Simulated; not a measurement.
One change: `O=C=[N][SnH2][N]=C=O` becomes `O=C=[N][SnH3]`.

PBE0-D4/def2-TZVP geometries, multiplicity 1. Each molecule was computed in one conformer, which needn't be the lowest.

Elements past krypton have def2 core potentials.

```tsv
property	`O=C=[N][SnH2][N]=C=O`
LUMO energy (PBE0/def2-TZVPP) / eV	-1.07
LUMO energy (PBE/def2-TZVPP) / eV	-2.01
HOMO energy (PBE/def2-TZVPP) / eV	-7.21
LUMO energy (ωB97M-V/def2-TZVPP) / eV	0.72
HOMO–LUMO gap (PBE0/def2-TZVPP) / eV	7.53
size of the dipole moment (ωB97M-V/def2-TZVPP) / D	4.22
```

Q: What does the change do to each property? (An estimate is asked.)

A: The calculation gave: 
```json
{"property": "LUMO energy (PBE0/def2-TZVPP) / eV", "`O=C=[N][SnH3]`": "-0.70", "shift": "0.37"}
{"property": "LUMO energy (PBE/def2-TZVPP) / eV", "`O=C=[N][SnH3]`": "-1.48", "shift": "0.53"}
{"property": "HOMO energy (PBE/def2-TZVPP) / eV", "`O=C=[N][SnH3]`": "-6.83", "shift": "0.38"}
{"property": "LUMO energy (ωB97M-V/def2-TZVPP) / eV", "`O=C=[N][SnH3]`": "0.78", "shift": "0.06"}
{"property": "HOMO–LUMO gap (PBE0/def2-TZVPP) / eV", "`O=C=[N][SnH3]`": "7.51", "shift": "-0.02"}
{"property": "size of the dipole moment (ωB97M-V/def2-TZVPP) / D", "`O=C=[N][SnH3]`": "3.58", "shift": "-0.64"}
```

Dipoles are sizes alone; their direction can turn.

Positive LUMOs are unbound, so they and the gaps depend on the basis.

Wall-clock times of runs on species here (7 to 9 atoms): PBE0-D4/def2-TZVPP single point (2 runs), 1.3 to 3.1 s each; B97M-V/def2-TZVPP single point (2 runs), 3.9 to 8 s each; PBE0-D4/def2-TZVP vibrational analysis (2 runs), 49 s to 2.9 min each; PBE0-D4/def2-TZVP relaxation (2 runs), 15 s to 4.1 min each. They ran on 4 threads of Arm Neoverse V2. The hosts were shared, and the program was a development build.
